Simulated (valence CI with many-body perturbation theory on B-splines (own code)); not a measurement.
## Level structure of Bk91+

Method: configuration interaction combined with many-body perturbation theory (CI+MBPT): four valence electrons over a frozen Dirac-Fock core [He], radial functions for each j: 11 s, 11 p, 10 d, 8 f, 5 g, 2 h, with the one-electron correlation potential Σ1 (screened to all orders), the two-electron term Σ2, the three-electron term Σ3, Breit, model QED; selected single and double excitations, second order for the rest, scaled by the run's own slope (own B-spline code, finite nucleus).

No measured spectrum was set against this ion. As an estimate, large intervals hold to a few tenths of a per cent, small ones and those within an open d or f shell to about a per cent. Among the levels kept, up to 990 cm⁻¹ of a level comes from second order outside the variational space, and about a tenth of that is noise between levels of different J, which matters for small intervals.

Levels 1 to 45 of 160, with energies above the lowest level, (2s^2 2p1/2^2) J=0. "Leading %" is the weight of the configuration and term that name the level; weights of strongly mixed levels are sums over their largest components and can fall short. In the jj column 3d3/2^4 stands for four electrons in 3d with j = 3/2. Lifetimes count E1, E2, E3, M1 and M2 decay at the calculated energies, and are blank where another channel may lead or the interval is too uncertain; long ones can be off by a factor of two.

| No. | Configuration | Term | J | E (× 10³ cm⁻¹) | Leading % | Lifetime | g | Leading jj |
| --- | --- | --- | --- | --- | --- | --- | --- | --- |
| 1 | 2s2.2p2 | 3P | 0 | 0.00 | 67 |  |  | 2s^2 2p1/2^2 (100 %) |
| 2 | 2s2.2p2 | 3P | 1 | 41943 | 100 | 1.27 ps | 1.445 | 2s^2 2p1/2 2p3/2 (100 %) |
| 3 | 2s2.2p2 | 1D | 2 | 42066 | 66 | 70.6 ps | 1.097 | 2s^2 2p1/2 2p3/2 (100 %) |
| 4 | 2s.2p3 | 3P° | 2 | 45850 | 50 | 14.3 ps | 1.441 | 2s 2p1/2^2 2p3/2 (100 %) |
| 5 | 2s.2p3 | 1P° | 1 | 46898 | 32 | 4.54 fs | 1.102 | 2s 2p1/2^2 2p3/2 (100 %) |
| 6 | 2s2.2p2 | 3P | 2 | 84508 | 66 | 381 fs | 1.267 | 2s^2 2p3/2^2 (99 %) |
| 7 | 2s2.2p2 | 1S | 0 | 85275 | 67 | 364 fs |  | 2s^2 2p3/2^2 (99 %) |
| 8 | 2s.2p3 | 5S° | 2 | 87531 | 51 | 18.3 fs | 1.522 | 2s 2p1/2 2p3/2^2 (100 %) |
| 9 | 2s.2p3 | 3D° | 3 | 87895 | 100 | 19.4 fs | 1.260 | 2s 2p1/2 2p3/2^2 (100 %) |
| 10 | 2s.2p3 | 3P° | 0 | 88789 | 100 | 5.91 fs |  | 2s 2p1/2 2p3/2^2 (100 %) |
| 11 | 2s.2p3 | 3S° | 1 | 89048 | 54 | 2.98 fs | 1.283 | 2s 2p1/2 2p3/2^2 (100 %) |
| 12 | 2s.2p3 | 1D° | 2 | 89072 | 74 | 3.03 fs | 1.012 | 2s 2p1/2 2p3/2^2 (100 %) |
| 13 | 2s.2p3 | 3P° | 1 | 89132 | 65 | 5.60 fs | 1.242 | 2s 2p1/2 2p3/2^2 (100 %) |
| 14 | 2p4 | 3P | 2 | 93201 | 67 | 3.10 fs | 1.272 | 2p1/2^2 2p3/2^2 (99 %) |
| 15 | 2p4 | 1S | 0 | 93982 | 66 | 2.95 fs |  | 2p1/2^2 2p3/2^2 (99 %) |
| 16 | 2s.2p3 | 3P° | 2 | 130830 | 50 | 6.07 fs | 1.419 | 2s 2p3/2^3 (100 %) |
| 17 | 2s.2p3 | 1P° | 1 | 131870 | 34 | 2.52 fs | 1.117 | 2s 2p3/2^3 (100 %) |
| 18 | 2p4 | 3P | 1 | 135470 | 100 | 2.01 fs | 1.445 | 2p1/2 2p3/2^3 (100 %) |
| 19 | 2p4 | 1D | 2 | 135590 | 67 | 2.04 fs | 1.092 | 2p1/2 2p3/2^3 (100 %) |
| 20 | 2s2.2p.3s | 3P° | 0 | 164040 | 100 | 1.01 fs |  | 2s^2 2p1/2 3s (100 %) |
| 21 | 2s2.2p.3s | 3P° | 1 | 164070 | 67 | 869 as | 1.267 | 2s^2 2p1/2 3s (100 %) |
| 22 | 2s2.2p.3p | 3D | 1 | 165130 | 74 | 60.7 fs | 0.599 | 2s^2 2p1/2 3p1/2 (100 %) |
| 23 | 2s2.2p.3p | 3P | 0 | 165810 | 66 | 35.3 fs |  | 2s^2 2p1/2 3p1/2 (99 %) |
| 24 | 2s.2p2.3s | 5P | 1 | 167710 | 39 | 1.01 fs | 1.949 | 2s 2p1/2^2 3s (100 %) |
| 25 | 2s.2p2.3s | 3P | 0 | 168210 | 67 | 1.06 fs |  | 2s 2p1/2^2 3s (99 %) |
| 26 | 2s.2p2.3p | 3P° | 1 | 168920 | 33 | 549 as | 1.282 | 2s 2p1/2^2 3p1/2 (100 %) |
| 27 | 2s.2p2.3p | 3P° | 0 | 168950 | 54 | 49.0 fs |  | 2s 2p1/2^2 3p1/2 (100 %) |
| 28 | 2s2.2p.3p | 3D | 2 | 177810 | 51 | 23.1 fs | 1.122 | 2s^2 2p1/2 3p3/2 (100 %) |
| 29 | 2s2.2p.3p | 3P | 1 | 177830 | 49 | 27.5 fs | 1.490 | 2s^2 2p1/2 3p3/2 (100 %) |
| 30 | 2p4 | 3P | 0 | 178490 | 66 | 1.51 fs |  | 2p3/2^4 (100 %) |
| 31 | 2s2.2p.3d | 3F° | 2 | 178540 | 75 | 1.21 fs | 0.720 | 2s^2 2p1/2 3d3/2 (100 %) |
| 32 | 2s2.2p.3d | 3D° | 1 | 178780 | 50 | 135 as | 0.822 | 2s^2 2p1/2 3d3/2 (100 %) |
| 33 | 2s.2p2.3p | 3P° | 2 | 181410 | 21 | 565 as | 1.393 | 2s 2p1/2^2 3p3/2 (63 %) |
| 34 | 2s2.2p.3d | 3F° | 3 | 181580 | 45 | 213 as | 1.074 | 2s^2 2p1/2 3d5/2 (100 %) |
| 35 | 2s.2p2.3p | 3D° | 1 | 181590 | 29 | 788 as | 1.147 | 2s 2p1/2^2 3p3/2 (100 %) |
| 36 | 2s2.2p.3d | 3P° | 2 | 181660 | 30 | 329 as | 1.346 | 2s^2 2p1/2 3d5/2 (63 %) |
| 37 | 2s.2p2.3d | 3D | 1 | 182250 | 49 | 1.28 fs | 0.479 | 2s 2p1/2^2 3d3/2 (100 %) |
| 38 | 2s.2p2.3d | 3D | 2 | 182280 | 30 | 1.13 fs | 1.068 | 2s 2p1/2^2 3d3/2 (100 %) |
| 39 | 2s.2p2.3d | 3D | 3 | 185180 | 40 | 213 as | 1.302 | 2s 2p1/2^2 3d5/2 (100 %) |
| 40 | 2s.2p2.3d | 3D | 2 | 185360 | 27 | 213 as | 1.042 | 2s 2p1/2^2 3d5/2 (100 %) |
| 41 | 2s2.2p.3s | 3P° | 2 | 206820 | 99 | 1.39 fs | 1.442 | 2s^2 2p3/2 3s (99 %) |
| 42 | 2s2.2p.3s | 1P° | 1 | 206930 | 66 | 718 as | 1.095 | 2s^2 2p3/2 3s (99 %) |
| 43 | 2s2.2p.3p | 3D | 2 | 208180 | 48 | 31.1 fs | 1.113 | 2s^2 2p3/2 3p1/2 (98 %) |
| 44 | 2s2.2p.3p | 3P | 1 | 208180 | 50 | 28.9 fs | 1.426 | 2s^2 2p3/2 3p1/2 (98 %) |
| 45 | 2s.2p2.3s | 5P | 2 | 209440 | 83 | 1.65 fs | 1.690 | 2s 2p1/2 2p3/2 3s (99 %) |

The ionisation energy to 2s2.2p 2P°_1/2 of the next ion comes out as 35517 eV (NIST: 35500 ± 300 eV (theoretical)). All 160 levels together are meant to be complete up to 240120 × 10³ cm⁻¹.

The calculation behind this took 98 s of wall time on one thread of Arm Neoverse V1. The host was shared, so the time is rough.
